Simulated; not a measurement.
Successive ionisation energies (eV) of one element, from differences of total energies of ions in their ground configurations, starting at charge 22: 510.11, 533.99, 553.76, 746.17, 781.12, 816.43, 852.11, 888.15, 924.53, 985.83, 1023.8, 1062.1, 1100.8, 1277.6, 1317.8, 1358.3, 1398.9, 1597.7, 1643.3, 1779.9, 1826.6, 2167.4. Calculated with a radial shooting solver on a logarithmic mesh with Libxc functionals: Dirac Kohn-Sham, PBE, spin-unpolarised, spherical densities, finite nucleus; open shells fill j = l - 1/2 first; Fermi nuclear charge, rms radius 5.95 fm (estimated from 0.836 A^(1/3) + 0.57 fm). Which element is it?

Answer. Lawrencium (Z = 103). The first species listed is Lr22+ in [Hg] 5f1, the last Lr43+ in [Kr] 4d10 4f14.

Timing: 23 timed runs behind this took 0.12 to 0.19 s of wall time each (median 0.15 s), on one thread (processor not recorded).
